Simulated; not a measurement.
C$_{3}$H$_{8}$CdO, SMILES `C[CH](C)[Cd][OH]`, relaxed with RKS PBE0-D4/def2-TZVP from a PBE-D4/def2-SVP geometry. The force threshold is 0.005 eV/Å; the program also tests the step.

Total charge 0; spin multiplicity 1. Cd: def2 effective core potential.

Start:

```xyz
13

C     0.498   -1.462   -0.404
C    -0.230   -0.121   -0.545
C    -1.585   -0.119    0.170
Cd    0.996    1.491    0.131
O     2.141    3.034    0.675
H     1.451   -1.488   -0.971
H     0.736   -1.700    0.654
H    -0.135   -2.297   -0.784
H    -0.393    0.089   -1.624
H    -2.143    0.828    0.019
H    -1.481   -0.271    1.265
H    -2.232   -0.946   -0.206
H     2.378    2.962    1.620
```

```json
{"step": "1", "energy (eV)": "-9849.4695", "largest force (eV/Å)": "0.572", "largest move (Å)": "0.000"}
{"step": "2", "energy (eV)": "-9849.5143", "largest force (eV/Å)": "0.185", "largest move (Å)": "0.031"}
{"step": "3", "energy (eV)": "-9849.5190", "largest force (eV/Å)": "0.044", "largest move (Å)": "0.019"}
{"step": "4", "energy (eV)": "-9849.5196", "largest force (eV/Å)": "0.018", "largest move (Å)": "0.017"}
{"step": "5", "energy (eV)": "-9849.5197", "largest force (eV/Å)": "0.006", "largest move (Å)": "0.008"}
{"step": "6", "energy (eV)": "-9849.5197", "largest force (eV/Å)": "0.003", "largest move (Å)": "0.005"}
```

End:

```xyz
13

C     0.483   -1.460   -0.401
C    -0.220   -0.115   -0.525
C    -1.576   -0.131    0.167
Cd    0.996    1.479    0.154
O     2.130    3.020    0.668
H     1.428   -1.491   -0.948
H     0.697   -1.715    0.641
H    -0.152   -2.262   -0.800
H    -0.375    0.100   -1.587
H    -2.127    0.803    0.034
H    -1.484   -0.308    1.243
H    -2.201   -0.940   -0.234
H     2.402    3.018    1.588
```

It took 25 s on 4 threads of an Arm Neoverse V2 on a shared host, with 0.58 GiB of host memory at the peak.
